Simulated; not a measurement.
Isolated molecules relaxed with PBE0-D4/def2-TZVP; ΔE leaves out vibrations. CCSD(T)/CBS is the MP2 limit (def2-TZVPP, def2-QZVPP) plus CCSD(T) − MP2 in def2-TZVPP, frozen cores. DFT in def2-TZVPP. B3LYP here is the variant with VWN-RPA as its local correlation; programs differ in this. For As outer-core shells are correlated without core-valence functions, which leaves a few kJ/mol of doubt a bond. Scalar relativity is left out up to krypton. Each species was taken in one conformer, which may not be the lowest.

Consider the cleavage of the Si–Si bond: `C[Si]([AlH2])([SiH3])Cl` + `[SiH3]C[AsH2]` → `[SiH3]C[AsH][SiH3]` + `C[SiH]([AlH2])Cl`.

| level | ΔE (kJ/mol) | difference from CCSD(T)/CBS |
| --- | --- | --- |
| PBE-D4 | -10.2 | 9.7 |
| B3LYP-D4 | -16.1 | 3.8 |
| ωB97X-V | -17.1 | 2.8 |
| ωB97M-V | -19.6 | 0.3 |
| B2PLYP | -20.7 | -0.8 |
| PBE | -12.1 | 7.8 |
| r2SCAN | -15.8 | 4.1 |
| B3LYP | -19.1 | 0.8 |
| HF/def2-TZVPP | -26.7 | -6.8 |
| MP2/def2-TZVPP | -24.0 | -4.1 |
| CCSD/def2-TZVPP | -19.9 | 0.0 |
| CCSD(T)/def2-TZVPP | -18.6 | 1.3 |
| HF/def2-QZVPP | -26.9 | -7.0 |
| SCS-MP2/def2-QZVPP | -24.4 | -4.5 |
| HF/CBS(def2) | -27.0 | -7.1 |
| CCSD/CBS(def2) | -21.2 | -1.3 |
| CCSD(T)/CBS | -19.9 | 0 |

Largest T1 diagnostic among the species: 0.012.

From PBE to PBE0 (25 % exact exchange), in def2-TZVPP and without D4, ΔE moves by −3.3 kJ/mol.

CCSD(T)/CBS has its own doubt, a few kJ/mol and more with outer-core shells, so smaller differences from it don't rank the levels.

Wall times of runs on species here (10 to 13 atoms): PBE-D4/def2-TZVPP single point (4 runs), 3.7 to 4.3 s each; wB97X-V/def2-TZVPP single point (4 runs), 13 to 15 s each; MP2/def2-QZVPP single point (4 runs), 32 to 45 s each; CCSD(T)/def2-TZVPP single point (4 runs), 2.6 to 15 min each. They ran on 2 to 4 threads of Arm Neoverse V1. The hosts were shared, so the times are rough. The program was a development build.
